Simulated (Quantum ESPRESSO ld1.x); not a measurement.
Zn XXV, 6 electrons, occupied as [He] 2s2 2p2.

All-electron calculation, scalar-relativistic Kohn-Sham, PBEsol, spin-unpolarised, spherical densities, point nucleus. Program: ld1.x of Quantum ESPRESSO 7.5.

Energy parts (eV):
total: -34505.5
kinetic: 35226.4
electron-nucleus: -72305.5
Hartree: 3403.1
exchange-correlation: -829.6

Orbitals (lengths in bohr, moments of r in powers of bohr; r(max) is where P^2 peaks; r(90%) holds 90 % of the orbital's charge):
| orbital | occ. | eigenvalue (eV) | r(max) | r(90%) | <r> |
|---|---|---|---|---|---|
| 1s | 2 | -11004.7 | 0.03289 | 0.0895 | 0.05013 |
| 2s | 2 | -2389.31 | 0.1819 | 0.325 | 0.2119 |
| 2p | 2 | -2280.71 | 0.1439 | 0.294 | 0.1823 |

The highest occupied level is 2p at -2280.7 eV. Summed over all electrons, <r^2> = 0.1923 bohr^2, which gives a Langevin (diamagnetic) susceptibility term of -0.152 x 10^-6 cm^3/mol.

Run on one thread of a shared host, so times are rough (Intel(R) Xeon(R) Processor @ 2.60GHz): 0.56 s of CPU time, 0.58 s wall, 18 iterations on 2001 mesh points.
